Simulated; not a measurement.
Problem. Coulomb parameter of the 5f shell of the plutonium ion Pu2+ in the model configuration [Rn] 5f5 7s1, as a second difference U = [E(n + 0.5) + E(n - 0.5) - 2 E(n)] / (0.5)^2 with all orbitals relaxed. "Bare": the charge of the atom changes with n. "Screened": the 7s shell takes up the change at fixed total charge, which measures U(5f,5f) + U(7s,7s) - 2 U(5f,7s). All-electron calculation, Dirac Kohn-Sham, PBE, spin-unpolarised, spherical densities, finite nucleus; open shells are shared between the two j in proportion to 2j + 1; Fermi nuclear charge, rms radius 5.8948 fm. Program: a radial shooting solver on a logarithmic mesh with Libxc functionals. Estimate both.

Solution. U(bare) = 13.021 eV, U(screened by 7s) = 3.642 eV.

Run times: 5 timed runs behind this needed 0.26 to 0.27 s of wall time each (median 0.27 s), on one thread (processor not recorded).
